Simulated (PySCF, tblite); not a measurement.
Isomers of C7H13OP. Calculated harmonic vibrations of the isolated species, GFN2-xTB (tblite), most abundant isotopes, no scaling. This tight-binding method is rough: wavenumbers can miss measured ones by several per cent, in bad cases by 10 to 20. Modes of hydrogen on phosphorus can be 10 to 20 % off. One conformer each.

Electronic energies: PBE0/pcSseg-1 single points on the GFN2-xTB geometries (PySCF, gas phase).

| SMILES | electronic energy, lowest = 0 (kJ/mol) |
| --- | --- |
| C#CCP(C)CCOC | 307.8 |
| CP(C)(=O)C1=CCCC1 | 6.9 |
| CC[P@@H](=O)C1=CCCC1 | 59.8 |
| CCC1=CC[P@](C)(=O)C1 | 0.0 |
| C[C@@H]1CC[P@@]1(=O)C1CC1 | 102.6 |
| CC[P@@]1(=O)C=C(C)CC1 | 4.5 |
| C#CC[P@@](C)(=O)C(C)C | 159.0 |
| C[C@H]1C[P@](=O)(C2CC2)C1 | 93.0 |

Question: How do GFN2-xTB zero-point energies change the relative energies?

Answer: 
```csv
SMILES,ZPE (kJ/mol),of it from modes above 1550 cm⁻¹,electronic (kJ/mol),"with ZPE, lowest = 0 (kJ/mol)",lowest mode (cm⁻¹),rings
CCC1=CC[P@](C)(=O)C1,481.1,243.2,0.0,0.0,40,1
CC[P@@]1(=O)C=C(C)CC1,483.3,243.4,4.5,6.7,56,1
CP(C)(=O)C1=CCCC1,481.1,244.0,6.9,6.9,39,1
CC[P@@H](=O)C1=CCCC1,482.3,238.8,59.8,61.0,27,1
C[C@H]1C[P@](=O)(C2CC2)C1,486.1,235.7,93.0,97.9,27,2
C[C@@H]1CC[P@@]1(=O)C1CC1,486.1,235.7,102.6,107.6,28,2
C#CC[P@@](C)(=O)C(C)C,471.5,249.2,159.0,149.4,30,0
C#CCP(C)CCOC,470.2,245.5,307.8,296.9,44,0
```

The zero-point energies span 15.9 kJ/mol, from `C#CCP(C)CCOC` to `C[C@@H]1CC[P@@]1(=O)C1CC1`. The order is unchanged.

Question: And how do the electronic energies of GFN2-xTB itself compare?

Answer: `CCC1=CC[P@](C)(=O)C1` 0.0; `CC[P@@]1(=O)C=C(C)CC1` 2.3; `CP(C)(=O)C1=CCCC1` 7.2; `CC[P@@H](=O)C1=CCCC1` 15.8; `C[C@H]1C[P@](=O)(C2CC2)C1` 59.5; `C[C@@H]1CC[P@@]1(=O)C1CC1` 66.1; `C#CC[P@@](C)(=O)C(C)C` 143.1; `C#CCP(C)CCOC` 344.7 kJ/mol, lowest = 0. Against the energies above, taken from the same isomer `CCC1=CC[P@](C)(=O)C1`, the largest difference is 44.0 kJ/mol.

Question: What do entropy and thermal enthalpy add at 298.15 K and 1 bar (rigid rotor, harmonic oscillator, one conformer each)?

Answer: 
```tsv
SMILES	point group	symmetry number	S (J/(mol K))	H − H(0) (kJ/mol)	ZPE + H − H(0) − TS (kJ/mol)
CCC1=CC[P@](C)(=O)C1	C1	1	422.3	30.72	385.9
CC[P@@]1(=O)C=C(C)CC1	C1	1	425.9	31.14	387.5
CP(C)(=O)C1=CCCC1	C1	1	431.8	31.64	384.0
CC[P@@H](=O)C1=CCCC1	C1	1	436.1	30.74	383.0
C[C@H]1C[P@](=O)(C2CC2)C1	Cs	1	419.1	29.36	390.5
C[C@@H]1CC[P@@]1(=O)C1CC1	C1	1	424.8	29.95	389.4
C#CC[P@@](C)(=O)C(C)C	C1	1	459.2	35.56	370.1
C#CCP(C)CCOC	C1	1	462.7	35.35	367.6
```

Wall-clock times with 22 atoms in the input, where recorded: PBE0/pcSseg-1 NMR shielding in PySCF (8 runs), 40 s to 2.1 min each. They ran on one thread of various Arm Neoverse and Intel Xeon processors (where recorded). The times give a sense of scale. Some hosts were shared with other jobs.
